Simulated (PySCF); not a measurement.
Someone meant to run CASSCF(4,6)/def2-SVP (PySCF) on barium atom (Ba), singlet (core potentials on Ba).

The PySCF input:
```python
from pyscf import gto, scf, mcscf
import numpy

mol = gto.Mole()
mol.atom = '''
    Ba    0.000000    0.000000    0.000000
'''
mol.basis = 'def2-svp'
mol.ecp = {'Ba': 'def2-svp'}
mol.charge = 0
mol.spin = 0
mol.verbose = 4
mol.build()

mf = scf.RHF(mol)
mf.kernel()
mc = mcscf.CASSCF(mf, 6, 4)
mc.fix_spin_(ss=0.0)
mc.max_cycle_macro = 1
mc.kernel()
occ = numpy.linalg.eigvalsh(mc.fcisolver.make_rdm1(mc.ci, mc.ncas, mc.nelecas))[::-1]
ss = mc.fcisolver.spin_square(mc.ci, mc.ncas, mc.nelecas)[0]
print('natural occupations', occ.round(4), ' <S^2>', round(ss, 4))
```

Output, abridged:

```
******** <class 'pyscf.mcscf.mc1step.CASSCF'> ********
CAS (2e+2e, 6o), ncore = 3, nvir = 14
max_cycle_macro = 1
max_cycle_micro = 4
conv_tol = 1e-07
conv_tol_grad = None
orbital rotation max_stepsize = 0.02
orbital rotation threshold for CI restart = 0.01
augmented hessian ah_max_cycle = 30
augmented hessian ah_conv_tol = 1e-12
augmented hessian ah_linear dependence = 1e-14
augmented hessian ah_level shift = 1e-08
augmented hessian ah_start_tol = 2.5
augmented hessian ah_start_cycle = 3
augmented hessian ah_grad_trust_region = 3
kf_trust_region = 3
kf_interval = 4
ci_response_space = 4
ci_grad_trust_region = 3
with_dep4 0
natorb = False
canonicalization = True
sorting_mo_energy = False
ao2mo_level = 2
internal_rotation = False
******** <class 'pyscf.fci.addons.SpinPenaltyFCISolver'> ********
max. cycles = 50
conv_tol = 1e-08
davidson only = True
linear dependence = 1e-12
level shift = 0.001
max iter space = 12
nroots = 1
pspace_size = 400
spin = None
CASCI E = -25.0874304028940  S^2 = 0.0000000
Set conv_tol_grad to 0.000316228
macro iter   1 ( 21 JK    4 micro), CASSCF E = -25.0888519311150  dE = -1.42152822e-03  S^2 = 0.0000000
               |grad[o]|=0.0106  |grad[c]|=0.00529  |ddm|=0.0103  |maxRot[o]|=0.271
1-step CASSCF not converged,   1 macro ( 21 JK   4 micro) steps
CASSCF canonicalization
Density matrix diagonal elements [1.99974323 1.84411035 0.05007132 0.04974444 0.0481153  0.00821535]
CASSCF energy = -25.0888519311150
CASCI E = -25.0888519311150  E(CI) = -3.72270122873626  S^2 = 0.0000000
natural occupations [1.9997 1.8441 0.0512 0.0487 0.0481 0.0082]  <S^2> 0.0
```

**Question.** What went wrong, and how is it mended?

**Answer.** max_cycle_macro is too small. The run doesn't converge: `1-step CASSCF not converged,   1 macro ( 21 JK   4 micro) steps`. Mend: leave the default.
```diff
 mc.fix_spin_(ss=0.0)
-mc.max_cycle_macro = 1
 mc.kernel()
```
The mended run converges to -25.09271 Eh.
